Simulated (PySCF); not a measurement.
# Successive ionisation energies of meitnerium

Calculated with PySCF 2.14, two-component X2C-1e (Gaussian nucleus, no Breit or QED terms), each ion in its own even-tempered basis; GMP2 freezes the deep shells of the larger ions and drops the highest virtual spinors; eV.

```
  ion      configuration  GHF (screened spin-orbit)  GMP2 (screened spin-orbit)       NIST         kind
Mt⁶³⁺          [Kr] 4d10                     4462.1                      4462.6  4464 ± 19  theoretical
Mt⁶⁴⁺           [Kr] 4d9                     4549.9                      4550.3  4551 ± 24  theoretical
Mt⁶⁵⁺           [Kr] 4d8                     4640.2                      4640.5  4640 ± 30  theoretical
Mt⁶⁶⁺           [Kr] 4d7                     4738.4                      4738.2  4740 ± 40  theoretical
Mt⁶⁷⁺           [Kr] 4d6                     4829.7                      4829.3  4830 ± 40  theoretical
Mt⁶⁸⁺           [Kr] 4d5                     4920.4                      4920.1  4920 ± 50  theoretical
Mt⁶⁹⁺           [Kr] 4d4                     5160.2                      5160.6  5160 ± 50  theoretical
Mt⁷⁰⁺           [Kr] 4d3                     5252.9                      5253.3  5250 ± 60  theoretical
Mt⁷¹⁺           [Kr] 4d2                     5355.2                      5355.2  5360 ± 60  theoretical
Mt⁷²⁺           [Kr] 4d1                     5448.8                      5448.7  5450 ± 70  theoretical
Mt⁷³⁺               [Kr]                     5830.0                      5831.5  5840 ± 90  theoretical
Mt⁷⁴⁺  [Ar] 3d10 4s2 4p5                     5923.3                      5924.7  5930 ± 90  theoretical
```
